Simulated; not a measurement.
The numbers below are computed, except where a source is named.
W, configuration [Xe] 4f14 5d4 6s2 (the NIST ground configuration).

Level of theory: Dirac Kohn-Sham, PBE, spin-unpolarised, spherical densities, finite nucleus; open shells are shared between the two j in proportion to 2j + 1; Fermi nuclear charge, rms radius 5.3658 fm (a radial shooting solver on a logarithmic mesh with Libxc functionals).

Energy parts (Ry):
part                       energy
total                 -32326.6486
kinetic                36403.7479
electron-nucleus      -80732.9973
Hartree                12652.6673
exchange-correlation    -650.0664

Orbitals (lengths in bohr, moments of r in powers of bohr; r(max) is where P^2 peaks):
orbital  occ.  eigenvalue (Ry)   r(max)      <r^2>
1s1/2       2        -5098.735  0.01146  0.0004632
2s1/2       2        -879.4736  0.06588   0.007063
2p1/2       2        -841.1968  0.04896   0.005042
2p3/2       4        -741.7769  0.05580   0.006243
3s1/2       2        -202.5360   0.1855    0.04613
3p1/2       2        -185.4469   0.1737    0.04232
3p3/2       4        -163.9489   0.1877    0.04891
3d3/2       4        -135.1105   0.1471    0.03792
3d5/2       6        -130.4352   0.1510    0.03973
4s1/2       2        -41.77884   0.4211     0.2283
4p1/2       2        -34.68383   0.4209     0.2355
4p3/2       4        -29.70229   0.4504     0.2709
4d3/2       4        -18.03517   0.4471     0.2955
4d5/2       6        -17.11725   0.4565     0.3089
5s1/2       2         -5.79566   0.9636      1.283
5p1/2       2         -3.69536    1.034      1.572
5p3/2       4         -2.97380    1.118      1.867
4f5/2       6         -2.52598   0.4263     0.4567
4f7/2       8         -2.36153   0.4312     0.4724
6s1/2       2         -0.42006    2.660      11.55
5d3/2     1.6         -0.36247    1.466      4.980
5d5/2     2.4         -0.30894    1.516      5.517

The highest occupied level is 5d5/2 at -4.203 eV. The electron density at the nucleus is 1.424e+06 e/bohr^3. For comparison, the ionisation energy in NIST's Atomic Spectra Database is 7.864 eV (measured). In exact Kohn-Sham theory the highest level is minus the ionisation energy, but local and semilocal functionals leave it too shallow, through self-interaction and a potential that decays too fast; potentials with the right tail come closer. Summed over all electrons, <r^2> = 69.86 bohr^2, which gives a Langevin (diamagnetic) susceptibility term of -55.3 x 10^-6 cm^3/mol. The density falls to 0.001 e/bohr^3 at r = 4.79 bohr.

Run on one thread of a shared host, so times are rough (Arm Neoverse V2): 0.16 s of CPU time, 0.16 s wall, 15 iterations on 2440 mesh points.

Beside tabulated values, note that spin-unpolarised runs miss the spin-polarisation part of the exchange energy of open shells.
